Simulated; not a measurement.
`[SiH3]CI` + `O[SiH2]F` → `F[SiH2]O[SiH3]` + `CI` at 400 K and 1 bar (ligand exchange at the Si–C bond).

Computed with an electronic-structure code on PBE0-D4/def2-TZVP structures; ΔE is electronic, products minus reactants. CCSD(T)/CBS adds triple-zeta CCSD(T) − MP2 to the extrapolated MP2 energy (def2 sets, frozen cores). def2 core potentials past Kr. For I outer-core shells are correlated without core-valence functions, which leaves a few kJ/mol of doubt a bond. One conformer a species, not always the lowest.

| species | CCSD(T)/CBS energy (Eh) | H − E (kJ/mol) | S (J/(mol·K)) |
| --- | --- | --- | --- |
| `[SiH3]CI` | -627.57596 | 161.2 | 341.6 |
| `O[SiH2]F` | -465.96250 | 110.6 | 297.0 |
| `F[SiH2]O[SiH3]` | -756.28164 | 162.5 | 380.9 |
| `CI` | -337.29646 | 111.8 | 267.3 |

H − E and S are ideal-gas, rigid-rotor, harmonic terms from PBE0-D4/def2-TZVP, for one conformer and one mirror image of each species. 1 Eh = 2625.50 kJ/mol, R = 8.31446 J/(mol·K).

Question: By hand: ΔE, ΔH, ΔS and ΔG.

Answer: ΔE = (-756.28164) + (-337.29646) − (-627.57596) − (-465.96250) = -0.03964 Eh = -104.1 kJ/mol. Δ(H − E) = 162.5 + 111.8 − 161.2 − 110.6 = 2.5, so ΔH = -101.6 kJ/mol. ΔS = 380.9 + 267.3 − 341.6 − 297.0 = 9.6 J/(mol·K). ΔG = -101.6 − 400 × (9.6)/1000 = -105.4 kJ/mol.

Question: By hand: the equilibrium constant, and the temperature at which ΔG would vanish if ΔH and ΔS stayed fixed.

Answer: log₁₀ K = −ΔG/(RT ln 10) = 13.8. ΔH and −TΔS have one sign here, so there is no such temperature.

The number of gas molecules stays the same, so ΔS is small and ΔH decides. A doubt of 5 kJ/mol in ΔE shifts log₁₀ K by 0.7 here. Other conformers and mirror images would add mixing entropy, several J/(mol·K) or more a flexible species. Modes under 60 cm⁻¹, often nearly free rotors, make the harmonic entropy too high. These are equilibria of isolated gas molecules and say nothing of rates. Largest T1 diagnostic: 0.011 (customary marks: 0.02 for closed shells, 0.045 for open ones).

ΔS is within the doubt of such terms, so its sign, and with it that verdict, could turn.

Wall-clock times of runs on species here (5 to 9 atoms): PBE0-D4/def2-TZVP relaxation (4 runs), 3.8 to 56 s each; PBE0-D4/def2-TZVP vibrational analysis (4 runs), 15 s to 2.1 min each. They ran on 2 to 4 threads of Arm Neoverse V1 or Intel Xeon at 2.6 GHz (where recorded). Some hosts were shared with other jobs. The program was a development build.
